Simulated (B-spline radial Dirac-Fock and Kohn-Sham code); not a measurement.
The computed values come from a radial atomic solver: relaxed Dirac-Fock hole states (ΔSCF) with Breit and QED corrections and a finite nucleus. Free neutral atoms.

Task: Order these X-ray lines by photon energy, lowest first.
A. Po Lβ2
B. No Lγ1
C. Cf Lγ2
D. No Lβ7
E. Po Lβ7
F. At Lγ2

Result: A (13336.2 eV), E (13626.5 eV), F (16582.2 eV), D (21356.5 eV), C (24389.6 eV), B (27107.5 eV).
